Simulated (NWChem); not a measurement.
```tsv
	SMILES	formula	geometry optimised at
A	[OH][SnH3]	SnH4O	PBE-D3(BJ)/def2-SVP
B	CO[Te]O	CH4O2Te	PBE0/def2-SVP
C	[CH3][Sc]([OH])[OH]	CH5O2Sc	PBE0/def2-SVP
D	S[Se]Br	HSeSBr	PBE0/def2-SVP
```

Question: Rank by vertical ionisation energy (ΔSCF), lowest first, as NWChem gives it at PBE/def2-SVP; def2 core potentials past Kr. Flexible species stand in one conformer each, which need not be the lowest.

Answer: B (8.15 eV), C (8.36 eV), D (8.80 eV), A (10.00 eV)
